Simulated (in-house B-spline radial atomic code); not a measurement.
# Am IX (Am8+): [Xe] 4f14 5d10 5f3 6s2 6p3 6d1 (an excited or competing configuration)

Computed with a B-spline radial code for spherical atoms: Dirac-Hartree-Fock, average of configuration, Fermi nucleus of rms radius 5.9048 fm.

Screening seen three ways: the hydrogenic charge with the same mean radius, Z_r = [3n² - l(l+1)]/(2<r>), the one with the same energy, Z_e = n√(-2ε), and Slater's rules. Values are occupation-weighted means over j. An effective charge above Z reflects the relativistic contraction of the inner shells.

| shell | electrons | ε (eV) | <r> (bohr) | Z_r | Z_e | Slater |
| --- | --- | --- | --- | --- | --- | --- |
| 1s | 2 | -126030 | 0.01302 | 115.25 | 96.24 | 94.70 |
| 2s | 2 | -24122 | 0.05377 | 111.58 | 84.21 | 90.85 |
| 2p | 6 | -20266 | 0.05047 | 99.07 | 77.19 | 90.85 |
| 3s | 2 | -6330.8 | 0.1401 | 96.37 | 64.71 | 83.75 |
| 3p | 6 | -5237.2 | 0.1441 | 86.74 | 58.86 | 83.75 |
| 3d | 10 | -4150.5 | 0.133 | 78.95 | 52.40 | 73.85 |
| 4s | 2 | -1779.7 | 0.3036 | 79.06 | 45.75 | 67.25 |
| 4p | 6 | -1412 | 0.3254 | 70.68 | 40.75 | 67.25 |
| 4d | 10 | -1002.4 | 0.3394 | 61.87 | 34.33 | 55.85 |
| 4f | 14 | -598.99 | 0.3335 | 53.98 | 26.54 | 44.45 |
| 5s | 2 | -507.42 | 0.6284 | 59.67 | 30.53 | 37.35 |
| 5p | 6 | -386.72 | 0.7001 | 52.14 | 26.66 | 37.35 |
| 5d | 10 | -244.2 | 0.8093 | 42.63 | 21.18 | 23.85 |
| 6s | 2 | -164.3 | 1.293 | 41.76 | 20.85 | 15.75 |
| 6p | 3 | -129.58 | 1.483 | 35.74 | 18.52 | 15.75 |
| 5f | 3 | -120.94 | 1.054 | 29.90 | 14.91 | 16.30 |
| 6d | 1 | -89.435 | 1.858 | 27.45 | 15.38 | 9.00 |

The least bound orbital is 6d5/2 at -88.66 eV, and it is also the most diffuse (<r> = 1.876 bohr).

Spin-orbit splittings of the orbital energies (j = l + 1/2 above j = l - 1/2 when positive): 2p 4499 eV, 3p 1056 eV, 3d 208.7 eV, 4p 283.3 eV, 4d 51.88 eV, 4f 13.7 eV, 5p 70.01 eV, 5d 10.85 eV, 6p 15.94 eV, 5f 1.468 eV, 6d 1.935 eV.

For the 1s electron the small component carries 13.7 % of the norm, the zero-frequency Breit interaction raises the level by 572 eV, self-energy by 399.4 eV, and vacuum polarisation lowers it by 104.4 eV.

The density falls to 0.001 bohr⁻³ at 3.083 bohr; Σ<r²> = 34.808 bohr² gives, by the non-relativistic formula and without the paramagnetism of open shells, a Langevin diamagnetic susceptibility of -27.57×10⁻⁶ cm³/mol.

Timing: the run behind this needed 1.2 s (wall time) on one thread (processor not recorded).
